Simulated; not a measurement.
Computed with an electronic-structure code on PBE0-D4/def2-TZVP structures; ΔE is electronic, products minus reactants. CBS: MP2 limit from def2 TZ/QZ plus the TZ coupled-cluster correction, frozen cores. Each species was taken in one conformer, which may not be the lowest.

Reaction (ligand exchange at a B–O bond): `FB(F)OC(F)(F)F` + `CNC` → `CN(C)B(F)F` + `OC(F)(F)F`

`FB(F)OC(F)(F)F`:

Z-matrix (Å, degrees):
```
C
F 1 1.320
O 1 1.354 2 108.3
F 1 1.330 2 108.6 3 -121.3
F 1 1.330 2 108.6 3 121.3
B 3 1.367 1 123.8 2 -180.0
F 6 1.309 3 117.2 1 180.0
F 6 1.312 3 122.6 1 -0.0
```

`CNC`:

Cartesian coordinates in Å:
```
C 0.989 0.165 0.675
N -0.257 -0.518 0.413
C -0.995 0.066 -0.683
H 1.535 -0.346 1.470
H 0.781 1.183 1.018
H 1.651 0.244 -0.205
H -0.079 -1.495 0.224
H -1.309 1.078 -0.412
H -1.897 -0.517 -0.878
H -0.420 0.141 -1.622
```

`CN(C)B(F)F`:

Cartesian coordinates in Å:
```
C -0.737 -0.778 -0.843
N 0.075 0.125 -0.064
C 0.153 -0.192 1.341
B 0.733 1.217 -0.625
F 1.479 2.038 0.114
F 0.646 1.491 -1.927
H -0.350 -1.802 -0.782
H -0.745 -0.473 -1.888
H -1.770 -0.789 -0.475
H 0.782 0.532 1.857
H 0.578 -1.191 1.492
H -0.842 -0.179 1.800
```

`OC(F)(F)F`:

Z-matrix (Å, degrees):
```
C
F 1 1.340
F 1 1.319 2 108.6
O 1 1.341 2 112.3 3 -120.0
F 1 1.340 2 106.5 3 116.8
H 4 0.964 1 109.1 2 -59.9
```

```csv
species,CCSD/CBS(def2) energy (Eh)
`FB(F)OC(F)(F)F`,-637.10870
`CNC`,-134.98104
`CN(C)B(F)F`,-358.92027
`OC(F)(F)F`,-413.17774
```

Question: Work out ΔE.

Answer: ΔE = (-358.92027) + (-413.17774) − (-637.10870) − (-134.98104) = -0.00827 Eh = -21.7 kJ/mol. CCSD(T)/CBS gives -23.0 kJ/mol.

Largest T1 diagnostic among the species: 0.012.

In def2-TZVPP, CCSD(T) changes the Hartree–Fock value by −11.8 kJ/mol (the triples alone add −1.3 kJ/mol) and MP2 changes it by −14.4 kJ/mol. Leaving LDA and LC-ωPBE aside and taking each functional with its dispersion term where it has one, the values, not all of them listed here, spread over 10.8 kJ/mol, from PBE-D4 to B97M-V. LDA lies −7.8 kJ/mol from PBE without D4.

Wall times of runs on species here (6 to 12 atoms): PBE-D4/def2-TZVPP single point (4 runs), 1.4 to 3.1 s each on 2 to 4 threads; LC-wPBE/def2-TZVPP single point (2 runs), 2.5 to 3.1 s each on 4 threads; PBE0-D4/def2-TZVP relaxation (4 runs), 12 to 31 s each on 2 to 4 threads; CCSD(T)/def2-TZVPP single point (4 runs), 26 s to 7.5 min each on 2 to 4 threads. They ran on Arm Neoverse V1 or Arm Neoverse V2 (where recorded). Some hosts were shared, so the times are rough. The program was a development build.
